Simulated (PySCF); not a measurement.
PySCF was given this input:
```python
from pyscf import gto, scf, dft, solvent

mol = gto.M(
    atom='''
B    -0.440589   -0.544823    0.063087
H    -0.342800   -1.270403    0.978173
H    -1.267257   -0.704566   -0.765188
O     0.429648    0.454221    0.023073
H     0.375815    1.065317   -0.712999
''',
    basis='6-31g',
    charge=0,
    spin=0,
    verbose=4,
)

mf = dft.RKS(mol)
mf.xc = 'm062x'
mf = mf.PCM()
mf.with_solvent.method = 'COSMO'
mf.with_solvent.eps = 1.8819
mf.kernel()
```

Task: Estimate the dipole moment that M062X/6-31G, COSMO(n-hexane) (PySCF) returns for this input.

Result: 2.13 D

Task: What is the computed number of basis functions (M062X/6-31G, COSMO(n-hexane))?

Result: 24

Task: What is the computed total energy (M062X/6-31G, COSMO(n-hexane))?

Result: -101.8218 Eh

Task: Give the HOMO-LUMO gap at the level M062X/6-31G, COSMO(n-hexane).

Result: 11.17 eV

Task: Predict the nuclear repulsion energy from M062X/6-31G, COSMO(n-hexane).

Result: 30.8093 Eh

Task: Predict the HOMO energy from M062X/6-31G, COSMO(n-hexane).

Result: -9.99 eV
